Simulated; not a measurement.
Calculated with an electronic-structure code (gas phase, PBE0-D4/def2-TZVP geometries, no zero-point term in ΔE). CCSD(T)/CBS adds triple-zeta CCSD(T) − MP2 to the extrapolated MP2 energy (def2 sets, frozen cores). Functionals use def2-TZVPP. One conformer a species, not always the lowest.

Reaction (formal exchange of groups at a B–O bond): `COBC=O` + `C#CC[SiH3]` → `O=CB[SiH3]` + `C#CCOC`

`COBC=O`:

```xyz
10

C     0.729   -0.827   -1.359
O     0.612   -0.144   -0.125
B    -0.561    0.268    0.365
C    -0.503    1.022    1.774
O    -1.492    1.445    2.327
H     1.185   -1.801   -1.177
H    -0.248   -0.959   -1.832
H     1.381   -0.249   -2.017
H    -1.595    0.084   -0.214
H     0.494    1.160    2.258
```

`C#CC[SiH3]`:

Cartesian coordinates in Å:
```
C -1.151 2.070 0.144
C -0.568 1.075 0.481
C 0.137 -0.140 0.821
Si 0.578 -1.123 -0.734
H -1.668 2.956 -0.139
H 1.059 0.089 1.366
H -0.473 -0.771 1.476
H 1.448 -0.304 -1.614
H -0.663 -1.490 -1.462
H 1.301 -2.361 -0.339
```

`O=CB[SiH3]`:

Z-matrix (Å, degrees):
```
Si
B 1 2.010
H 1 1.487 2 112.8
H 1 1.487 2 111.7 3 123.1
H 1 1.493 2 107.1 3 -118.9
C 2 1.533 1 121.3 3 2.9
H 2 1.195 1 121.8 3 -169.5
O 6 1.223 2 97.6 1 -85.3
H 6 1.103 2 140.3 1 95.3
```

`C#CCOC`:

```xyz
11

C    -1.498    0.433   -2.434
C    -0.908    0.444   -1.390
C    -0.201    0.489   -0.122
O     0.318   -0.777    0.193
C     1.007   -0.761    1.413
H    -2.019    0.417   -3.362
H     0.608    1.234   -0.184
H    -0.891    0.831    0.666
H     1.858   -0.067    1.387
H     1.378   -1.770    1.589
H     0.349   -0.472    2.245
```

CCSD(T)/CBS gives +59.6 kcal/mol.

Problem. Another level gave +58.8 kcal/mol. Which?
A. LC-ωPBE/def2-TZVPP
B. B97M-V/def2-TZVPP
C. LDA (SPW92)/def2-TZVPP
D. CCSD/def2-TZVPP

Solution. A. LC-ωPBE 58.8, CCSD/def2-TZVPP 60.3, B97M-V 55.9, LDA (SPW92) 53.6 kcal/mol.

Largest T1 diagnostic among the species: 0.021, so the coupled-cluster value is less sure than usual.

From r2SCAN to r2SCAN0 (25 % exact exchange), in def2-TZVPP and without D4, ΔE moves by +2.6 kcal/mol. Leaving LDA and LC-ωPBE aside and taking each functional with its dispersion term where it has one, the values, not all of them listed here, spread over 8.7 kcal/mol, from revPBE-D4 to BHLYP-D4. In def2-TZVPP, CCSD(T) changes the Hartree–Fock value by −4.6 kcal/mol (the triples alone add −1.1 kcal/mol) and MP2 changes it by −2.1 kcal/mol.

CCSD(T)/CBS has its own doubt, a few kJ/mol and more with outer-core shells, so smaller differences from it don't rank the levels.

Wall times of runs on species here (9 to 11 atoms): revPBE-D4/def2-TZVPP single point (4 runs), 1.6 to 2.8 s each; PBE-D4/def2-TZVPP single point (4 runs), 1.9 to 3.2 s each; PBE0-D4/def2-TZVPP single point (4 runs), 2 to 3.5 s each; B97M-V/def2-TZVPP single point (4 runs), 6.5 to 13 s each; PBE0-D4/def2-TZVP relaxation (4 runs), 17 to 54 s each; PBE0-D4/def2-TZVP vibrational analysis (4 runs), 1.9 to 2.7 min each. They ran on 2 to 4 threads of AMD EPYC 9R14 or Arm Neoverse V1. The hosts were shared, so the times are rough. The program was a development build.
